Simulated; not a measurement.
Ge4+, 28 electrons, occupied as [Ne] 3s1.75 3p6 3d10 4d0.25 (fractional occupations, a model configuration). Method: scalar-relativistic Kohn-Sham, PBE, spin-polarised, spherical densities, finite nucleus; open shells are filled with parallel spins first; Fermi nuclear charge, rms radius 4.0742 fm; computed with a radial shooting solver on a logarithmic mesh with Libxc functionals.

Unscreened Slater integrals over Kohn-Sham orbitals (cm^-1). They are taken over the spin-up orbitals.

\begin{tabular}{lr}
integral & value \\ \hline
F0(4d,4d) & 74032 \\
F2(4d,4d) & 38824 \\
F4(4d,4d) & 25997 \\
F0(4d,3d) & 98809 \\
F2(4d,3d) & 17864 \\
F4(4d,3d) & 7931.3 \\
G0(4d,3d) & 7441.2 \\
G2(4d,3d) & 7555.1 \\
G4(4d,3d) & 5479.9 \\
F0(4d,3p) & 99423 \\
F2(4d,3p) & 15995 \\
G1(4d,3p) & 6544.9 \\
G3(4d,3p) & 5140.2 \\
F0(4d,3s) & 99704 \\
G2(4d,3s) & 5812.3 \\
F0(3d,3d) & 285530 \\
F2(3d,3d) & 134320 \\
F4(3d,3d) & 84001 \\
F0(3d,3p) & 295290 \\
F2(3d,3p) & 140790 \\
G1(3d,3p) & 172390 \\
G3(3d,3p) & 105700 \\
F0(3d,3s) & 299630 \\
G2(3d,3s) & 131290 \\
F0(3p,3p) & 308200 \\
F2(3p,3p) & 154250 \\
F0(3p,3s) & 312680 \\
G1(3p,3s) & 206890 \\
F0(3s,3s) & 317620 \\
\end{tabular}

Derived for the open shells (J is the average intra-shell exchange parameter used in DFT+U). 4d: Racah B = F2/49 - 5 F4/441 = 497.6 cm^-1, C = 35 F4/441 = 2063 cm^-1, C/B = 4.15, F4/F2 = 0.670, J = (F2 + F4)/14 = 4630 cm^-1.

Run time: the run behind this took 0.21 s on one thread (processor not recorded).
